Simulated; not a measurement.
Consider the substitution at a C–O bond: `CC(C)[O][Sn][O]C(C)C` + `C[O][In]([OH])[OH]` → `C[O][In]([OH])[O]C(C)C` + `CC(C)[O][Sn][OH]`.

Gas-phase electronic energies from the program, PBE0-D4/def2-TZVP geometries. CCSD(T)/CBS adds triple-zeta CCSD(T) − MP2 to the extrapolated MP2 energy (def2 sets, frozen cores). Functionals use def2-TZVPP. def2 core potentials past Kr. For In, Sn outer-core shells are correlated without core-valence functions, which leaves a few kJ/mol of doubt a bond. One conformer a species, not always the lowest.

```json
{"level": "B2PLYP", "ΔE (eV)": "0.11"}
{"level": "HF/def2-QZVPP", "ΔE (eV)": "0.15"}
```

(1) What does CCSD(T)/CBS give? (An estimate is asked.)

Largest T1 diagnostic among the species: 0.017.

Results:

(1) The calculation gave: +0.08 eV. The listed levels differ from it by 0.03, 0.07 eV.

In def2-TZVPP, CCSD(T) changes the Hartree–Fock value by −0.06 eV (the triples alone add −0.01 eV) and MP2 changes it by −0.04 eV.

CCSD(T)/CBS has its own doubt, a few kJ/mol and more with outer-core shells, so smaller differences from it don't rank the levels.

Wall-clock times of runs on species here: PBE0-D4/def2-TZVP relaxation (4 runs), 18 to 42 s each. They ran on one NVIDIA H100 GPU, with 2 to 4 threads of AMD EPYC 7R13 (where recorded). Some shared hosts and GPUs; development build.
